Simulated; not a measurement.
`[OH][Ga]([SH])[SiH2]F` + `OCO` → `OCO[SiH2]F` + `[OH][GaH][SH]`  (cleavage of the Si–Ga bond)

Gas-phase electronic energies from the program, PBE0-D4/def2-TZVP geometries. CBS: MP2 limit from def2 TZ/QZ plus the TZ coupled-cluster correction, frozen cores. This one scheme is used for every species. Functionals use def2-TZVPP. B3LYP here is the variant with VWN-RPA as its local correlation; programs differ in this. For Ga outer-core shells are correlated without core-valence functions, which leaves a few kJ/mol of doubt a bond. Scalar relativity is left out up to krypton. One conformer a species, not always the lowest.

`[OH][Ga]([SH])[SiH2]F`:

Cartesian coordinates in Å:
```
O 0.165 1.288 -1.676
Ga 0.006 0.549 -0.058
S -0.229 1.891 1.687
Si 0.017 -1.845 0.182
F 0.643 -2.535 -1.123
H 0.153 2.247 -1.690
H -0.224 3.023 0.964
H 0.834 -2.255 1.354
H -1.365 -2.363 0.360
```

`OCO`:

```xyz
7

O    -0.879   -0.597   -0.597
C     0.358   -0.169   -0.109
O     0.249    0.895    0.788
H    -1.401   -0.906    0.149
H     0.941    0.099   -0.996
H     0.876   -0.960    0.444
H    -0.144    1.638    0.320
```

`OCO[SiH2]F`:

```xyz
10

O    -0.107    1.562    0.752
C    -0.149    0.254    1.220
O    -0.460   -0.675    0.211
Si    0.242   -0.749   -1.262
F     1.826   -0.866   -1.110
H    -1.000    1.843    0.531
H     0.844    0.047    1.625
H    -0.904    0.121    2.001
H    -0.269   -1.988   -1.880
H    -0.023    0.450   -2.087
```

`[OH][GaH][SH]`:

Cartesian coordinates in Å:
```
O 0.631 -0.355 1.202
Ga 0.072 0.547 -0.234
S -1.243 -0.643 -1.516
H 1.211 0.147 1.779
H 0.485 2.016 -0.527
H -1.156 -1.712 -0.704
```

```
             level  ΔE (kcal/mol)  difference from CCSD(T)/CBS
            PBE-D4          -18.3                          5.5
         r2SCAN-D4          -23.4                          0.4
          B3LYP-D4          -22.9                          0.9
               PBE          -18.3                          5.5
    MP2/def2-TZVPP          -25.7                         -1.9
   CCSD/def2-TZVPP          -24.7                         -0.9
CCSD(T)/def2-TZVPP          -24.2                         -0.4
     HF/def2-QZVPP          -29.0                         -5.2
      HF/CBS(def2)          -29.1                         -5.3
     MP2/CBS(def2)          -25.2                         -1.4
       CCSD(T)/CBS          -23.8                            0
```

Largest T1 diagnostic among the species: 0.014.

From PBE to PBE0 (25 % exact exchange), in def2-TZVPP and without D4, ΔE moves by −2.1 kcal/mol. In def2-TZVPP, CCSD(T) changes the Hartree–Fock value by +4.3 kcal/mol (the triples alone add +0.5 kcal/mol) and MP2 changes it by +2.8 kcal/mol.

CCSD(T)/CBS has its own doubt, a few kJ/mol and more with outer-core shells, so smaller differences from it don't rank the levels.

Wall-clock times of runs on species here (6 to 10 atoms): PBE-D4/def2-TZVPP single point (4 runs), 1.1 to 2.2 s each on 2 to 4 threads; B3LYP-D4/def2-TZVPP single point (4 runs), 1.3 to 5.5 s each on 2 to 4 threads; CCSD(T)/def2-QZVPP single point, 3.1 s on one NVIDIA H100 GPU, with 2 threads; MP2/def2-QZVPP single point (3 runs), 10 to 22 s each on 2 to 4 threads; PBE0-D4/def2-TZVP relaxation (4 runs), 6 s to 3 min each on 2 to 4 threads; PBE0-D4/def2-TZVP vibrational analysis (2 runs), 51 s to 2.2 min each on 2 to 4 threads. They ran on various AMD EPYC, Arm Neoverse and Intel Xeon processors (where recorded). Some hosts and some GPUs were shared, and the program was a development build.
